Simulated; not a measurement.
Species: the seaborgium ion Sg8+. Configuration: [Rn] 5f12 (the NIST ground configuration).

Calculated with a radial shooting solver on a logarithmic mesh with Libxc functionals: Dirac Kohn-Sham, BLYP, spin-unpolarised, spherical densities, finite nucleus; open shells fill j = l - 1/2 first; Fermi nuclear charge, rms radius 5.97 fm (estimated from 0.836 A^(1/3) + 0.57 fm).

Energy parts (hartree):
| part | energy |
|---|---|
| total | -40731.5323 |
| kinetic | 54948.4246 |
| electron-nucleus | -109425.8240 |
| Hartree | 14371.9138 |
| exchange-correlation | -626.0467 |

Orbitals (lengths in bohr, moments of r in powers of bohr; r(90%) holds 90 % of the orbital's charge):
[
 {"orbital": "1s1/2", "occ.": "2", "eigenvalue (hartree)": "-6072.690", "r(90%)": "0.0205", "<1/r>": "162.6", "<r^4>": "8.827e-08", "<r^2>": "0.0001705"},
 {"orbital": "2s1/2", "occ.": "2", "eigenvalue (hartree)": "-1205.133", "r(90%)": "0.0718", "<1/r>": "42.72", "<r^4>": "0.00001101", "<r^2>": "0.002446"},
 {"orbital": "2p1/2", "occ.": "2", "eigenvalue (hartree)": "-1170.967", "r(90%)": "0.0611", "<1/r>": "42.99", "<r^4>": "5.922e-06", "<r^2>": "0.001613"},
 {"orbital": "2p3/2", "occ.": "4", "eigenvalue (hartree)": "-877.9953", "r(90%)": "0.0775", "<1/r>": "26.92", "<r^4>": "0.00001509", "<r^2>": "0.002763"},
 {"orbital": "3s1/2", "occ.": "2", "eigenvalue (hartree)": "-320.7623", "r(90%)": "0.175", "<1/r>": "15.19", "<r^4>": "0.0003930", "<r^2>": "0.01601"},
 {"orbital": "3p1/2", "occ.": "2", "eigenvalue (hartree)": "-304.4060", "r(90%)": "0.167", "<1/r>": "15.16", "<r^4>": "0.0003217", "<r^2>": "0.01410"},
 {"orbital": "3p3/2", "occ.": "4", "eigenvalue (hartree)": "-234.4719", "r(90%)": "0.197", "<1/r>": "10.88", "<r^4>": "0.0006319", "<r^2>": "0.02008"},
 {"orbital": "3d3/2", "occ.": "4", "eigenvalue (hartree)": "-208.8130", "r(90%)": "0.175", "<1/r>": "10.79", "<r^4>": "0.0003851", "<r^2>": "0.01479"},
 {"orbital": "3d5/2", "occ.": "6", "eigenvalue (hartree)": "-196.0639", "r(90%)": "0.183", "<1/r>": "10.07", "<r^4>": "0.0004604", "<r^2>": "0.01633"},
 {"orbital": "4s1/2", "occ.": "2", "eigenvalue (hartree)": "-91.59948", "r(90%)": "0.362", "<1/r>": "6.497", "<r^4>": "0.007490", "<r^2>": "0.07236"},
 {"orbital": "4p1/2", "occ.": "2", "eigenvalue (hartree)": "-83.77276", "r(90%)": "0.361", "<1/r>": "6.405", "<r^4>": "0.007318", "<r^2>": "0.07070"},
 {"orbital": "4p3/2", "occ.": "4", "eigenvalue (hartree)": "-64.29351", "r(90%)": "0.418", "<1/r>": "4.944", "<r^4>": "0.01317", "<r^2>": "0.09541"},
 {"orbital": "4d3/2", "occ.": "4", "eigenvalue (hartree)": "-52.03282", "r(90%)": "0.416", "<1/r>": "4.775", "<r^4>": "0.01278", "<r^2>": "0.09159"},
 {"orbital": "4d5/2", "occ.": "6", "eigenvalue (hartree)": "-48.71220", "r(90%)": "0.432", "<1/r>": "4.523", "<r^4>": "0.01481", "<r^2>": "0.09885"},
 {"orbital": "4f5/2", "occ.": "6", "eigenvalue (hartree)": "-32.57254", "r(90%)": "0.418", "<1/r>": "4.299", "<r^4>": "0.01282", "<r^2>": "0.08668"},
 {"orbital": "4f7/2", "occ.": "8", "eigenvalue (hartree)": "-31.61923", "r(90%)": "0.425", "<1/r>": "4.205", "<r^4>": "0.01373", "<r^2>": "0.08993"},
 {"orbital": "5s1/2", "occ.": "2", "eigenvalue (hartree)": "-25.45629", "r(90%)": "0.712", "<1/r>": "2.984", "<r^4>": "0.1141", "<r^2>": "0.2864"},
 {"orbital": "5p1/2", "occ.": "2", "eigenvalue (hartree)": "-22.07919", "r(90%)": "0.734", "<1/r>": "2.878", "<r^4>": "0.1275", "<r^2>": "0.3005"},
 {"orbital": "5p3/2", "occ.": "4", "eigenvalue (hartree)": "-16.73600", "r(90%)": "0.850", "<1/r>": "2.314", "<r^4>": "0.2300", "<r^2>": "0.4036"},
 {"orbital": "5d3/2", "occ.": "4", "eigenvalue (hartree)": "-11.79159", "r(90%)": "0.928", "<1/r>": "2.106", "<r^4>": "0.3223", "<r^2>": "0.4678"},
 {"orbital": "5d5/2", "occ.": "6", "eigenvalue (hartree)": "-11.00717", "r(90%)": "0.965", "<1/r>": "2.003", "<r^4>": "0.3776", "<r^2>": "0.5062"},
 {"orbital": "6s1/2", "occ.": "2", "eigenvalue (hartree)": "-7.31397", "r(90%)": "1.47", "<1/r>": "1.318", "<r^4>": "2.063", "<r^2>": "1.219"},
 {"orbital": "6p1/2", "occ.": "2", "eigenvalue (hartree)": "-6.15360", "r(90%)": "1.58", "<1/r>": "1.216", "<r^4>": "2.759", "<r^2>": "1.400"},
 {"orbital": "5f5/2", "occ.": "6", "eigenvalue (hartree)": "-5.31341", "r(90%)": "1.23", "<1/r>": "1.605", "<r^4>": "0.9769", "<r^2>": "0.7634"},
 {"orbital": "5f7/2", "occ.": "6", "eigenvalue (hartree)": "-5.16438", "r(90%)": "1.26", "<1/r>": "1.567", "<r^4>": "1.066", "<r^2>": "0.7970"},
 {"orbital": "6p3/2", "occ.": "4", "eigenvalue (hartree)": "-5.04871", "r(90%)": "1.85", "<1/r>": "0.9976", "<r^4>": "5.092", "<r^2>": "1.909"},
 {"orbital": "6d3/2", "occ.": "0", "eigenvalue (hartree)": "-3.59751", "r(90%)": "2.23", "<1/r>": "0.8207", "<r^4>": "10.65", "<r^2>": "2.732"},
 {"orbital": "6d5/2", "occ.": "0", "eigenvalue (hartree)": "-3.47282", "r(90%)": "2.31", "<1/r>": "0.7881", "<r^4>": "12.21", "<r^2>": "2.933"},
 {"orbital": "7s1/2", "occ.": "0", "eigenvalue (hartree)": "-3.18187", "r(90%)": "2.87", "<1/r>": "0.6357", "<r^4>": "30.22", "<r^2>": "4.755"}
]

The highest occupied level is 6p3/2 at -137.38 eV. The electron density at the nucleus is 2.053e+07 e/bohr^3. Summed over all electrons, <r^2> = 33.12 bohr^2, which gives a Langevin (diamagnetic) susceptibility term of -26.2 x 10^-6 cm^3/mol. The density falls to 0.001 e/bohr^3 at r = 2.65 bohr.

Time and hardware: the run behind this needed 0.25 s (wall time) on one thread (processor not recorded).
